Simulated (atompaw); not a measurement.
polonium (Po): PAW (atompaw) pseudisation with PBEsol, scalar-relativistic reference atom.

The input file (atompaw 4.2.0.5):

```
Po 84
GGA-PBESOL scalarrelativistic loggrid 2001 logderivrange -3 5 201
6 6 5 4 0 0
6 1 4
0 0 0
c
c
c
c
c
v
c
c
c
c
v
c
c
c
c
1
1.90 1.85 1.90 1.50
y
-0.8
n
y
4
n
custom rrkj gramschmidtortho sinc
2 0 vpsmatchnc
1.90
1.90
1.90
1.90
PWSCFOUT
UPFDX 0.0125d0 UPFXMIN -7.d0 UPFZMESH 84.d0
END
```

Command:

```bash
atompaw < Po.input > Po.log
```

The program printed (summary file):

```
Completed calculations for Po (AE)

 Exchange-correlation type: GGA, Perdew-Burke-Ernzerhof modified (PBEsol)

 Radial integration grid is logarithmic
 r0 =   8.2082241E-05 h =   6.8949083E-03   n =      2001 rmax =   8.0000000E+01

 Scalar relativistic calculation

 AEatom converged in  31 iterations
   nz     =  84.00
   delta  =       5.119885383744E-14

 All Electron Orbital energies:
  n  l      occupancy      energy
  1  0      2.0000000E+00 -6.8544084E+03
  2  0      2.0000000E+00 -1.2371073E+03
  3  0      2.0000000E+00 -3.0023224E+02
  4  0      2.0000000E+00 -6.9796931E+01
  5  0      2.0000000E+00 -1.2635525E+01
  6  0      2.0000000E+00 -1.2474423E+00
  2  1      6.0000000E+00 -1.0550604E+03
  3  1      6.0000000E+00 -2.4842669E+02
  4  1      6.0000000E+00 -5.2831282E+01
  5  1      6.0000000E+00 -7.8014916E+00
  6  1      4.0000000E+00 -4.1522695E-01
  3  2      1.0000000E+01 -1.9726656E+02
  4  2      1.0000000E+01 -3.3716180E+01
  5  2      1.0000000E+01 -2.4404769E+00
  4  3      1.4000000E+01 -1.2727491E+01

 Total energy
   Total                    :   -44373.79865583344508

 ---
 Completed calculations for Po (SC)

 Exchange-correlation type: GGA, Perdew-Burke-Ernzerhof modified (PBEsol)

 Radial integration grid is logarithmic
 r0 =   8.2082241E-05 h =   6.8949083E-03   n =      2001 rmax =   8.0000000E+01

 Scalar relativistic calculation

 SCatom converged in   6 iterations
   nz     =  84.00
   delta  =       6.830113782085E-16

 Valence Electron Orbital energies:
  n  l      occupancy      energy
   6  0      2.0000000E+00 -1.2474423E+00
   6  1      4.0000000E+00 -4.1522696E-01

 Total energy
   Total                    :   -44373.79865585574589
   Valence                  :     -804.83321581728273

 PAW parameters:
       lmax =            1
         rc =    1.9058808947345167
        irc =         1459
   rc_shape =    1.8540333891683771
    rc_vloc =    1.9058808947345167
    rc_core =    1.5075805102831945
   Vloc: VPS match (norm-conservation) with l= 2;e=   0.0000E+00
   Projector type: RRKJ pseudization + Gram-Schmidt ortho.
   Sinc^2 compensation charge shape zeroed at   1.8540E+00

 Number of basis functions     4
 No.   n  nodes  l      Energy         Cp coeff         Occ
  1    6    5    0   -0.1247442E+01  0.1000000E+01  0.2000000E+01
  2  999    6    0   -0.8000000E+00  0.4008763E-03  0.0000000E+00
  3    6    4    1   -0.4152270E+00  0.1000000E+01  0.4000000E+01
  4  999    5    1    0.4000000E+01  0.5912456E-01  0.0000000E+00

 Eigenvalues of overlap operator (in the basis of projectors):
    1        3.83960769E-01
    2        4.87640543E-01
    3        1.09127561E+00
    4        1.02177219E+01

 Orbital leakage outside PAW augmentation regions
   orb  is_core?  %out_of_sphere
   1 0    T           0.00
   2 0    T           0.00
   3 0    T           0.00
   4 0    T           0.00
   5 0    T           0.10
   6 0    F          54.64
   2 1    T           0.00
   3 1    T           0.00
   4 1    T           0.00
   5 1    T           0.60
   6 1    F          82.21
   3 2    T           0.00
   4 2    T           0.00
   5 2    T           6.54
   4 3    T           0.00

 Summary of PAW energies
   Total valence energy     :   -804.83321802031821
   Smooth energy            :     75.13623160761283
   One center               :   -879.96944962793100
   Smooth kinetic           :      4.27992138665441
   Vloc energy              :     66.44068467271707
   Smooth exch-corr         :    -26.16653210743887
   One-center xc            :   -767.82762085672800
```

Note: ghost states, extra bound levels that the all-electron valence spectrum of the same l lacks: s at -6165.9 eV, p at -1228.0 eV, s at -32.8 eV. A true bound ghost makes a file unfit for plane-wave use.

The run took about 6.8 s on one core of a shared server CPU.
